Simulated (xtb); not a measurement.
xtb input:

```bash
xtb mol.xyz --gfn 2 --sp --chrg 0 --uhf 1
```
mol.xyz:
```
2

P     -0.00000000    -0.00000000    -0.51471897
O      0.00000000     0.00000000     0.96509806
```

Q: Which total energy does the run end on?

A: -6.55359 Eh (GFN2-xTB).
